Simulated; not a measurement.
Values are calculated unless marked as measured or tabulated.
Ionisation ladder of dubnium, from Db2+ to Db11+. Each ion is in the ground configuration listed by NIST, and IE = E(next ion) - E(this ion). Level of theory: scalar-relativistic Kohn-Sham, r2SCAN, spin-polarised, spherical densities, finite nucleus; open shells are filled with parallel spins first (spin-orbit coupling, left out, can overturn this in heavy ions); meta-GGA in the generalised Kohn-Sham scheme; Fermi nuclear charge, rms radius 5.96 fm (estimated from 0.836 A^(1/3) + 0.57 fm) (a radial shooting solver on a logarithmic mesh with Libxc functionals).

\begin{tabular}{lrrrrrrrrr}
species & configuration & E (hartree) & IE, Delta-SCF (eV) & -e(HOMO) (eV) & HOMO & <r> HOMO (bohr) & IE, NIST (eV) & kind & error (eV) \\ \hline
Db2+ & [Rn] 5f14 6d2 7s1 & -39452.3195 & 25.151 & 19.589 & 6d up & 2.15 & 23 & theory & +2.051 \\
Db3+ & [Rn] 5f14 6d2 & -39451.3952 & 33.019 & 27.933 & 6d up & 2.04 & 33 & theory & +0.019 \\
Db4+ & [Rn] 5f14 6d1 & -39450.1818 & 43.558 & 38.236 & 6d up & 1.94 & 43 & theory & +0.558 \\
Db5+ & [Rn] 5f14 & -39448.5811 & 87.289 & 77.269 & 5f & 0.885 & 86 & theory & +1.289 \\
Db6+ & [Rn] 5f13 & -39445.3733 & 107.88 & 97.385 & 5f down & 0.866 & 99 & theory & +9.0 \\
Db7+ & [Rn] 5f12 & -39441.4089 & 129.36 & 118.44 & 5f down & 0.849 & 126 & theory & +3.4 \\
Db8+ & [Rn] 5f11 & -39436.6550 & 151.66 & 140.36 & 5f down & 0.833 & 145 & theory & +6.6 \\
Db9+ & [Rn] 5f10 & -39431.0815 & 174.72 & 162.12 & 6p down & 1.25 & 172 & theory & +2.7 \\
Db10+ & [Rn] 5f9 & -39424.6607 & 198.47 & 181.68 & 6p down & 1.23 & 196 & theory & +2.5 \\
Db11+ & [Rn] 5f8 & -39417.3670 & 222.88 & 201.76 & 6p down & 1.20 & 221 & theory & +2.0 \\
\end{tabular}

Reference values: NIST Atomic Spectra Database (exp. = measured, semi-emp. = semi-empirical, theory = theoretical value adopted there). Errors are taken from the NIST values before rounding. The ionisation energy per charge of the ion left behind rises most, in proportion, at Db5+ ([Rn] 5f14), from 8.712 to 14.548 eV. Open shells are spherical and high-spin; term and fine-structure splittings are not resolved. Spin-orbit splitting is averaged out at the scalar-relativistic level.

Cost: 11 timed runs behind this took 0.3 to 4.2 s of wall time each (median 0.33 s), on one thread (processor not recorded).
